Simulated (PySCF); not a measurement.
**Two-component Hartree-Fock for Rn⁶⁹⁺ (radon, charge +69)**

Start: [Ne] 3s2 3p5; 3p1/2 filled at m_j = +1/2; 3p3/2 filled at m_j = -3/2, -1/2, +1/2, +3/2. Calculated with PySCF 2.14 in an even-tempered Gaussian basis (17 s from 25 bohr⁻², ratio 2.4; 15 p from 32 bohr⁻², ratio 2.4; 4 d from 110 bohr⁻², ratio 2.6; 4 f from 170 bohr⁻², ratio 2.6): generalised Hartree-Fock with the X2C-1e Hamiltonian and a Gaussian nucleus; one run each with spin-orbit coupling (SO) screened by Boettger's factors, then bare. This is a chosen level, not necessarily the ground level.

```csv
spinor shell,electrons,"ε, screened SO (eV)","ε, bare SO (eV)",weight of nominal j (bare SO),"rms radius, bare SO (bohr)"
1s1/2,2,-104811.6,-104809.6,1.000,0.0169
2s1/2,2,-23836.5,-23836.1,1.000,0.0676
2p1/2,2,-23168.3,-23230.6,1.000,0.0567
3s1/2,2,-9422.1,-9422.1,1.000,0.164
3p1/2,1,-9172.9,-9189.1,1.000,0.154
3p3/2,4,-8422.2,-8417.7,1.000,0.169
```

Task: Where does 2p3/2 lie, and what is the 2p spin-orbit splitting (bare SO)?

Result: At -20355.7 eV, 2874.9 eV above 2p1/2.

```json
{"quantity": "E (hartree)", "screened SO": "-17910.52129", "bare SO": "-17912.67111"}
{"quantity": "M_J", "screened SO": "1/2", "bare SO": "1/2"}
{"quantity": "⟨J²⟩", "screened SO": "0.750", "bare SO": "0.750"}
{"quantity": "⟨L²⟩", "screened SO": "2.079", "bare SO": "2.083"}
{"quantity": "⟨S²⟩", "screened SO": "0.828", "bare SO": "0.833"}
```

Each row is a mean over spinors that exchange with the open shell spreads, by up to 27.333 eV (2p1/2).

Breit and QED terms are absent; they matter most for the inner s and p1/2 levels.

Densities and radii are taken from the X2C orbitals without a picture-change correction, which distorts them close to the nucleus.
